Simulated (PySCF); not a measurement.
# Radial density of Po²⁺ (polonium, charge +2)

UHF, [Xe] 4f14 5d10 6s2 6p2, high-spin 3P determinant. Calculation: PySCF 2.14, in aug-cc-pVDZ-PP with ECP60MDF; scalar relativity through the core potential. This is the valence pseudo-density: the core potential removes the inner electrons and smooths the orbitals near the nucleus.

```csv
r (bohr),4πr²ρ (e/bohr),4πr²(ρα − ρβ)
0.00931,2.204e-05,0.0000
0.0157,5.825e-05,0.0000
0.0264,0.0001369,0.0000
0.0443,0.0002446,0.0000
0.0746,0.0003590,0.0000
0.125,0.001694,0.0000
0.211,0.02162,0.0004
0.355,0.6003,0.0108
0.597,11.70,0.1735
1.00,20.96,-0.0291
1.69,5.942,0.7438
2.84,1.312,0.7959
4.78,0.06412,0.0566
8.04,3.070e-05,0.0000
```

Energies and moments cover only the electrons outside the core potential. Spin-orbit coupling is strong in this species (close to jj coupling), so the high-spin LS determinant is a model state, not a physical level.

Where is the radial spin density 4πr²(ρα − ρβ) most negative, and why is it negative at all?

Around r = 1.00 bohr, down to -0.0291 e/bohr: exchange with the open shell polarises the paired shells in an unrestricted calculation.

Cost: the PySCF run behind this took 0.04 s of wall time on one thread of AMD EPYC 9R45. The host was shared with other jobs, which can slow a run. Work shared with other runs, such as the integrals, isn't counted.
